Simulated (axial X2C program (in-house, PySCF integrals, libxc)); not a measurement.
# NCmN⁻: the levels of the configuration f(δφ)4 s1 f(π)0

Calculated with an in-house all-electron X2C program for linear molecules (integrals from PySCF): two-component X2C with atomic mean-field Coulomb and Gaunt terms, basis N dyall-v2z, Cm dyall-v2z (cores contracted in-house). Orbitals come from Hartree–Fock averaged over the configuration Cm f(δφ)4 s1 f(π)0; CI then distributes these electrons over the f(δφ), s, f(π) shells of Cm.

N–Cm–N held linear, both bonds 1.668 Å (near the minimum of the configuration average).

Lowest levels of this model:

```json
{"Ω": "1/2", "energy (cm⁻¹)": "0", "g∥": "2.01", "configuration": "100% f(δφ)4 s1"}
{"Ω": "3/2", "energy (cm⁻¹)": "2688", "g∥": "5.89", "configuration": "100% f(δφ)4 s1"}
{"Ω": "1/2", "energy (cm⁻¹)": "3215", "g∥": "1.88", "configuration": "100% f(δφ)4 s1"}
{"Ω": "5/2", "energy (cm⁻¹)": "5089", "g∥": "9.83", "configuration": "100% f(δφ)4 s1"}
{"Ω": "3/2", "energy (cm⁻¹)": "5995", "g∥": "5.82", "configuration": "100% f(δφ)4 s1"}
{"Ω": "1/2", "energy (cm⁻¹)": "14019", "g∥": "2.11", "configuration": "99% f(δφ)4 s1"}
{"Ω": "11/2", "energy (cm⁻¹)": "15321", "g∥": "12.02", "configuration": "100% f(δφ)4 s1"}
{"Ω": "9/2", "energy (cm⁻¹)": "15326", "g∥": "7.99", "configuration": "100% f(δφ)4 s1"}
{"Ω": "7/2", "energy (cm⁻¹)": "16555", "g∥": "4.95", "configuration": "99% f(δφ)4 s1"}
{"Ω": "9/2", "energy (cm⁻¹)": "16763", "g∥": "9.03", "configuration": "99% f(δφ)4 s1"}
{"Ω": "1/2", "energy (cm⁻¹)": "17529", "g∥": "2.00", "configuration": "98% f(δφ)4 s1"}
{"Ω": "13/2", "energy (cm⁻¹)": "17807", "g∥": "15.24", "configuration": "100% f(δφ)4 s1"}
{"Ω": "11/2", "energy (cm⁻¹)": "18095", "g∥": "11.15", "configuration": "100% f(δφ)4 s1"}
{"Ω": "11/2", "energy (cm⁻¹)": "20576", "g∥": "12.34", "configuration": "99% f(δφ)4 s1"}
{"Ω": "9/2", "energy (cm⁻¹)": "20668", "g∥": "8.03", "configuration": "99% f(δφ)4 s1"}
{"Ω": "1/2", "energy (cm⁻¹)": "20979", "g∥": "1.90", "configuration": "99% f(δφ)4 s1"}
{"Ω": "7/2", "energy (cm⁻¹)": "22275", "g∥": "5.23", "configuration": "99% f(δφ)4 s1"}
{"Ω": "3/2", "energy (cm⁻¹)": "22278", "g∥": "5.18", "configuration": "99% f(δφ)4 s1"}
{"Ω": "9/2", "energy (cm⁻¹)": "22435", "g∥": "9.15", "configuration": "99% f(δφ)4 s1"}
{"Ω": "1/2", "energy (cm⁻¹)": "22540", "g∥": "1.11", "configuration": "99% f(δφ)4 s1"}
{"Ω": "21/2", "energy (cm⁻¹)": "22819", "g∥": "22.09", "configuration": "100% f(δφ)4 s1"}
{"Ω": "13/2", "energy (cm⁻¹)": "22849", "g∥": "14.78", "configuration": "100% f(δφ)4 s1"}
{"Ω": "19/2", "energy (cm⁻¹)": "22877", "g∥": "18.08", "configuration": "100% f(δφ)4 s1"}
{"Ω": "11/2", "energy (cm⁻¹)": "23059", "g∥": "10.86", "configuration": "100% f(δφ)4 s1"}
{"Ω": "11/2", "energy (cm⁻¹)": "24561", "g∥": "11.89", "configuration": "99% f(δφ)4 s1"}
{"Ω": "9/2", "energy (cm⁻¹)": "24640", "g∥": "8.22", "configuration": "98% f(δφ)4 s1"}
{"Ω": "15/2", "energy (cm⁻¹)": "24645", "g∥": "17.93", "configuration": "100% f(δφ)4 s1"}
{"Ω": "5/2", "energy (cm⁻¹)": "24934", "g∥": "2.08", "configuration": "98% f(δφ)4 s1"}
{"Ω": "13/2", "energy (cm⁻¹)": "25082", "g∥": "13.93", "configuration": "100% f(δφ)4 s1"}
{"Ω": "7/2", "energy (cm⁻¹)": "25404", "g∥": "6.08", "configuration": "98% f(δφ)4 s1"}
```

g∥ is the magnitude of 2⟨Lz + ge Sz⟩ for the +Ω component.

Q: From Ω and g∥ of the lowest level, whose 2⟨Lz + ge Sz⟩ is positive, find ⟨Sz⟩ and ⟨Lz⟩ (ge = 2.0023).

A: Ω = ⟨Lz⟩ + ⟨Sz⟩ = 1/2 and ⟨Lz⟩ + ge⟨Sz⟩ = 1.005, so ⟨Sz⟩ = 0.50 and ⟨Lz⟩ = 0.00.

Occupations of the active spinors in the lowest level by ω, shell by shell in order of energy: -7/2: 0.12; -5/2: 0.73 0.28; -3/2: 0.86 0.00; -1/2: 0.02 0.00; 1/2: 0.98 0.00; 3/2: 0.85 0.00; 5/2: 0.73 0.28; 7/2: 0.13. The leading determinant has weight 0.47 among 198.

This point took 2.2 s on 1 thread of Arm Neoverse V2, on a shared host.

There is no dynamic correlation: spin–orbit spacings and, for f shells, spacings inside one term are the most reliable numbers, splittings between terms come out too wide, and energies between configurations are not reliable, so the lowest level need not be the ground state of the molecule. At most 6 roots were kept for each Ω > 0 (twice that for Ω = 0) within 3.5 eV of the lowest, so higher up levels can be missing between those listed; levels with Ω > 0 are doubly degenerate and listed once, Ω = 0 levels singly. Some active spinors are only partly of the character that their shell is named for, so the shell names and counts are nominal. States that fill the shells left empty in the average are placed too high. For an anion, levels above electron detachment are held by the basis set. The molecule was held linear; bending was not examined.
